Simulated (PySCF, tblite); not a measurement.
Isomers of C4H9Si2 (doublet state). All values are computed: GFN2-xTB (tblite) harmonic vibrations without scaling, gas phase. Against measured fundamentals such values can be off by several per cent, at times by over 20. Modes of hydrogen on silicon can be 10 to 20 % off. One conformer each. Open shells enter through the occupations alone, without spin polarisation, and single modes of such species can be off by tens of per cent.

Electronic energies: B3LYP/pcH-1 single points on the GFN2-xTB geometries (PySCF, gas phase).

```tsv
SMILES	electronic energy, lowest = 0 (kcal/mol)
C#C[SiH]CC[SiH3]	5.6
C=C/C([SiH3])=C/[SiH2]	0.0
C=[C]/C([SiH3])=C/[SiH3]	7.7
C#C[SiH2][CH]C[SiH3]	9.7
```

How do GFN2-xTB zero-point energies change the relative energies?

```
                  SMILES  ZPE (kcal/mol)  of it from modes above 1550 cm⁻¹  electronic (kcal/mol)  with ZPE, lowest = 0 (kcal/mol)  lowest mode (cm⁻¹)  rings
  C=C/C([SiH3])=C/[SiH2]            63.8                              35.9                    0.0                              0.0                  47      0
        C#C[SiH]CC[SiH3]            65.7                              37.6                    5.6                              7.5                  23      0
C=[C]/C([SiH3])=C/[SiH3]            60.7                              34.9                    7.7                              4.6                  50      0
    C#C[SiH2][CH]C[SiH3]            62.6                              36.7                    9.7                              8.5                  23      0
```

The zero-point energies span 5.0 kcal/mol, from `C=[C]/C([SiH3])=C/[SiH3]` to `C#C[SiH]CC[SiH3]`. The lowest isomer stays, but the order above it changes.

And how do the electronic energies of GFN2-xTB itself compare?

`C=C/C([SiH3])=C/[SiH2]` 0.0; `C#C[SiH]CC[SiH3]` 20.7; `C=[C]/C([SiH3])=C/[SiH3]` 9.8; `C#C[SiH2][CH]C[SiH3]` 25.8 kcal/mol, lowest = 0. Against the energies above, taken from the same isomer `C=C/C([SiH3])=C/[SiH2]`, the largest difference is 16.1 kcal/mol.

Wall time of the runs with 15 atoms in the input: PySCF (4 runs), 55 to 72 s each. They ran on one thread of Arm Neoverse V1 or Arm Neoverse V2. Each time covers all that its run computed. The hosts were shared, so the times are rough.
